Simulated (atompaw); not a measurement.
**Logarithmic derivatives: sulfur, PAW (atompaw)**

atompaw 4.2.0.5 input, output lines left out:

```
S 16
GGA-PBESOL loggrid 1500 logderivrange -3 5 201
3 3 0 0 0 0
3 1 4
0 0 0
c
c
v
c
v
1
1.50 1.10 1.30 1.35
y
1.55
n
y
4.3
n
custom rrkj gramschmidtortho besselshape
2 -0.5 troulliermartins
1.50
1.50
1.50
1.50
```

The phase is arctan(r·u′/u) with u = r·R(r), unwrapped; energies in Ry, scanned from -3 to 5 Ry. A pole is an energy at which the radial function vanishes at the test radius. The pseudo phase is shifted by a multiple of π to meet the all-electron one at the reference energy, and phase errors are pseudo minus all-electron; the curves can meet again beyond the range given. Levels narrower than the energy grid can be missing from the lists of poles.

```csv
channel,radius (bohr),reference energy (Ry),"poles, all-electron","poles, pseudo",unbroken range about the reference energy with phases within 0.05 rad,phase error 1 Ry above the reference energy (rad)
s,1.50,-1.26,4.46,4.43,the whole range,-0.000
p,1.50,-0.51,none,none,the whole range,-0.000
```

Phases in the p channel:

| E (Ry) | all-electron | pseudo |
| --- | --- | --- |
| -3.00 | 1.059 | 1.058 |
| -2.52 | 0.991 | 0.990 |
| -2.04 | 0.896 | 0.896 |
| -1.56 | 0.761 | 0.760 |
| -1.08 | 0.557 | 0.557 |
| -0.60 | 0.254 | 0.253 |
| -0.12 | -0.149 | -0.149 |
| 0.36 | -0.552 | -0.552 |
| 0.84 | -0.858 | -0.858 |
| 1.32 | -1.062 | -1.063 |
| 1.80 | -1.200 | -1.200 |
| 2.28 | -1.296 | -1.296 |
| 2.76 | -1.366 | -1.367 |
| 3.24 | -1.420 | -1.420 |
| 3.72 | -1.463 | -1.463 |
| 4.20 | -1.499 | -1.499 |
| 4.68 | -1.529 | -1.529 |

Timing: the atompaw run behind this took 0.23 s of wall time on one thread (processor not recorded).
